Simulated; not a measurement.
One change: `CSC1[SiH2][SiH2]1` becomes `COC1[SiH2][SiH2]1`.

PBE0-D4/def2-TZVP geometries, multiplicity 1. Each molecule was computed in one conformer, which needn't be the lowest.

```
                                        property  `CSC1[SiH2][SiH2]1`
  size of the dipole moment (PBE/def2-TZVPP) / D                 1.24
               HOMO energy (PBE/def2-TZVPP) / eV                -5.07
             HOMO–LUMO gap (PBE/def2-TZVPP) / eV                 3.89
               LUMO energy (PBE/def2-TZVPP) / eV                -1.18
           LUMO energy (ωB97M-V/def2-TZVPP) / eV                 1.30
size of the dipole moment (B3LYP/def2-TZVPP) / D                 1.26
```

Q: What does the change do to each property? (Best estimate.)

A: The calculation gave: 
```tsv
property	`COC1[SiH2][SiH2]1`	shift
size of the dipole moment (PBE/def2-TZVPP) / D	1.01	-0.23
HOMO energy (PBE/def2-TZVPP) / eV	-5.41	-0.34
HOMO–LUMO gap (PBE/def2-TZVPP) / eV	4.30	0.41
LUMO energy (PBE/def2-TZVPP) / eV	-1.11	0.07
LUMO energy (ωB97M-V/def2-TZVPP) / eV	1.37	0.07
size of the dipole moment (B3LYP/def2-TZVPP) / D	1.08	-0.18
```

With PBE0 the HOMO falls by 0.40 eV and the LUMO rises by 0.07 eV, so the gap widens by about 0.47 eV. PBE moves the HOMO by -0.34 eV and ωB97M-V by -0.37 eV. Dipoles are sizes alone; their direction can turn.

B3LYP here is the variant with VWN-RPA as its local correlation; programs differ in this.

Positive LUMOs are unbound, so they and the gaps depend on the basis.

Wall times of runs on species here (13 atoms): PBE0-D4/def2-TZVPP single point (2 runs), 3.6 to 6 s each; B97M-V/def2-TZVPP single point, 7.5 s; wB97M-V/def2-TZVPP single point (2 runs), 11 to 20 s each; PBE0-D4/def2-TZVP relaxation (2 runs), 33 to 60 s each; PBE0-D4/def2-TZVP vibrational analysis, 3 min. They ran on 4 threads of Arm Neoverse V1 or Intel Xeon 6975P-C. The hosts were shared, and the program was a development build.
